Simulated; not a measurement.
`CCCCCCCCCCCC`. Charge 0, multiplicity 1. Geometry PBE-D4/def2-SVP, basis def2-TZVP.

```xyz
38

C    -1.260   -4.129   -2.708
C    -1.970   -4.405   -1.381
C    -1.041   -4.440   -0.157
C    -0.241   -3.155    0.110
C    -1.103   -1.912    0.359
C    -0.321   -0.665    0.794
C     0.637   -0.109   -0.268
C     1.417    1.140    0.165
C     0.563    2.390    0.402
C     1.381    3.633    0.762
C     0.535    4.887    1.002
C     1.362    6.124    1.353
H    -1.963   -4.187   -3.563
H    -0.799   -3.120   -2.731
H    -0.449   -4.865   -2.892
H    -2.501   -5.379   -1.444
H    -2.769   -3.646   -1.224
H    -0.327   -5.286   -0.273
H    -1.648   -4.679    0.745
H     0.455   -2.970   -0.736
H     0.411   -3.322    0.996
H    -1.688   -1.668   -0.557
H    -1.859   -2.154    1.139
H     0.257   -0.896    1.718
H    -1.047    0.125    1.084
H     0.060    0.121   -1.193
H     1.364   -0.898   -0.556
H     2.181    1.374   -0.610
H     1.994    0.910    1.090
H    -0.176    2.199    1.212
H    -0.042    2.598   -0.510
H     2.118    3.836   -0.049
H     1.992    3.422    1.669
H    -0.197    4.682    1.815
H    -0.078    5.091    0.095
H     0.722    7.014    1.521
H     2.077    6.376    0.542
H     1.958    5.963    2.276
```

```tsv
run	HOMO (eV)	LUMO (eV)
A	-8.18	0.79
B	-7.29	0.95
C	-8.34	1.11
D	-7.44	0.40
E	-7.01	0.31
```

B3LYP takes the VWN-RPA correlation.

Problem. The runs used B3LYP, B97M-V, PBE, PBE0, r2SCAN. Estimate which is which.

Solution. A B3LYP (20 % exact exchange); B r2SCAN (0 % exact exchange); C PBE0 (25 % exact exchange); D B97M-V (0 % exact exchange); E PBE (0 % exact exchange). Exact exchange lowers occupied and raises empty levels; among semilocal functionals meta-GGAs tend to open the gap a little, and such runs are hard to tell apart. The gap grows from 7.32 eV (PBE) to 9.45 eV (PBE0).

Run times: 5 timed runs behind this (inputs of 38 atoms) needed 13 to 59 s of wall time each (median 28 s), on 4 threads of Arm Neoverse V1. Among them: PBE-D4/def2-TZVP single point, 13 s; B97M-V/def2-TZVP single point, 59 s. Launch command: `dft run in.yaml --threads 4 --pin off --events-out ev --progress --plain --max-ram 6963MiB`. This isn't a like-for-like benchmark. The hosts were shared with other jobs. The program was a development build.
